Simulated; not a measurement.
A set of 12 reactions (ligand exchange), with CCSD(T)/CBS values in kJ/mol:

| reaction | ΔE |
| --- | --- |
| `C[Si](F)([SiH3])S` + `BO` → `BO[Si](C)(F)S` + SiH₄ | -108.8 |
| `[CH3][SnH2][SiH2]O` + NH₃ → `[NH2][SnH2][SiH2]O` + CH₄ | -23.7 |
| `C[O][GeH]([F])[C]#N` + H–F → `C[O][GeH]([F])[F]` + `C#N` | -60.8 |
| `[CH3][AlH][O][SiH2]C` + `BN[SiH3]` → `BN([SiH3])[SiH2]C` + `[CH3][AlH][OH]` | 65.2 |
| `C=C[SiH](O)[GeH2][OH]` + `C[SiH](O)O` → `C=C[Si@@H](O)O[Si@@H](C)O` + `[OH][GeH3]` | -121.9 |
| `N[SiH2]OCO` + CH₃OH → `CO[SiH2]N` + `OCO` | -7.1 |
| `N[CH2][GeH2][SiH3]` + `CC(=O)O` → `CC(=O)O[SiH3]` + `N[CH2][GeH3]` | -61.0 |
| `N[SiH2][SiH2]N` + PH₃ → `N[SiH2]P` + `N[SiH3]` | -26.8 |
| `B[SiH](C)N=C` + `CCCO` → `BOCCC` + `C=N[SiH2]C` | -179.0 |
| `CB(Cl)[SeH]` + `CCO` → `CCOB(C)Cl` + H₂Se | -74.3 |
| `C#[C][GaH][CH3]` + `C=N` → `C=[N][GaH][CH3]` + `C#C` | 15.8 |
| `F[SiH]([SiH3])S` + PH₃ → `F[SiH]([SiH3])P` + H₂S | 45.5 |

Isolated molecules relaxed with PBE0-D4/def2-TZVP; ΔE leaves out vibrations. CBS: MP2 limit from def2 TZ/QZ plus the TZ coupled-cluster correction, frozen cores. This one scheme is used for every species. DFT in def2-TZVPP. B3LYP here is the variant with VWN-RPA as its local correlation; programs differ in this. Elements past krypton have def2 core potentials. For Ga, Ge, Se, Sn outer-core shells are correlated without core-valence functions, which leaves a few kJ/mol of doubt a bond. Scalar relativity is left out up to krypton. Each species was taken in one conformer, which may not be the lowest.

Q: Give the mean, mean absolute and largest difference (level minus CCSD(T)/CBS, kJ/mol) for: PBE-D4, r2SCAN-D4, PBE0-D4, B3LYP-D4, ωB97X-V, B2PLYP, PBE0, SCS-MP2/def2-TZVPP, CCSD/def2-TZVPP, CCSD(T)/def2-TZVPP, HF/def2-QZVPP, MP2/def2-QZVPP, SCS-MP2/def2-QZVPP, HF/CBS(def2). (Best estimate.)

A: Computed: 
| level | mean | mean absolute | largest |
| --- | --- | --- | --- |
| PBE-D4 | 5.4 | 9.8 | 28.4 |
| r2SCAN-D4 | -0.8 | 3.7 | -10.4 |
| PBE0-D4 | 4.2 | 5.7 | 18.1 |
| B3LYP-D4 | -1.8 | 4.0 | -7.7 |
| ωB97X-V | -0.8 | 2.7 | -9.6 |
| B2PLYP | -2.3 | 4.1 | -8.5 |
| PBE0 | 4.5 | 5.7 | 17.9 |
| SCS-MP2/def2-TZVPP | -2.6 | 4.3 | -10.0 |
| CCSD/def2-TZVPP | -0.6 | 3.0 | -6.9 |
| CCSD(T)/def2-TZVPP | -0.2 | 1.5 | -3.3 |
| HF/def2-QZVPP | -7.2 | 15.4 | -33.8 |
| MP2/def2-QZVPP | -1.8 | 3.2 | -6.8 |
| SCS-MP2/def2-QZVPP | -2.9 | 4.3 | -9.5 |
| HF/CBS(def2) | -7.4 | 15.5 | -34.2 |

The largest T1 diagnostic in the set is 0.015, for `C=[N][GaH][CH3]` (customary mark 0.02).

CCSD(T)/CBS is a level of theory with its own doubt, and the functionals carry their triple-zeta basis error, so these figures describe this set and don't rank the functionals.

Wall times of runs on species here (2 to 18 atoms): PBE-D4/def2-TZVPP single point (47 runs), 0.2 to 4.9 s each on 2 to 4 threads, plus one NVIDIA H100 GPU for 5 of the runs; r2SCAN-D4/def2-TZVPP single point (47 runs), 0.45 to 7.5 s each on 2 to 4 threads, plus one NVIDIA H100 GPU for 5 of the runs; MP2/def2-QZVPP single point (31 runs), 3.5 to 43 s each on 2 to 4 threads, plus one NVIDIA H100 GPU for 5 of the runs; PBE0-D4/def2-TZVP vibrational analysis (32 runs), 1.2 s to 3.4 min each on 2 to 4 threads, plus one NVIDIA H100 GPU for one of the runs. They ran on various AMD EPYC, Arm Neoverse and Intel Xeon processors (where recorded). Some hosts and some GPUs were shared, and the program was a development build.
